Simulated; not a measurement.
The germanium ion Ge12+, 20 electrons, occupied as [Ne] 3s2 3p5 3d3 (not the ground configuration).

All-electron calculation, non-relativistic Kohn-Sham, PBE, spin-polarised, spherical densities, point nucleus; open shells are filled with parallel spins first. Program: a radial shooting solver on a logarithmic mesh with Libxc functionals.

Energy parts (hartree):
| part | energy |
|---|---|
| total | -2010.80648 |
| kinetic | 2009.95500 |
| electron-nucleus | -4543.97223 |
| Hartree | 590.41135 |
| exchange-correlation | -67.20060 |

Orbitals (lengths in bohr, moments of r in powers of bohr; <r^-3> diverges for s and p1/2; r(max) is where P^2 peaks):
orbital  occ.  eigenvalue (hartree)  <r^-3>   r(max)
1s up       1             -410.4026       -  0.03159
1s down     1             -410.3710       -  0.03158
2s up       1             -62.59192       -   0.1794
2s down     1             -62.40901       -   0.1793
2p up       3             -57.22360   941.3   0.1426
2p down     3             -57.07187   944.5   0.1425
3s up       1             -17.63908       -   0.5252
3s down     1             -17.30303       -   0.5267
3p up       3             -15.82930   166.8   0.5126
3p down     2             -15.48950   163.5   0.5144
3d up       3             -12.79087   23.26   0.4374
3d down     0             -12.43578   23.03   0.4396

The highest occupied level is 3d up at -348.06 eV. Summed over all electrons, <r^2> = 4.037 bohr^2, which gives a Langevin (diamagnetic) susceptibility term of -3.2 x 10^-6 cm^3/mol. Spin moment in Bohr magnetons: 4. The electron density at the nucleus is 2.255e+04 e/bohr^3. Virial ratio -V/T = 2.00042. The spin density at the nucleus is -1.406 e/bohr^3 (1s -1.057, 2s -3.753, 3s 3.404), a Fermi contact field of -73.7 T.

Timing: the run behind this took 0.14 s (wall time) on one thread (processor not recorded).
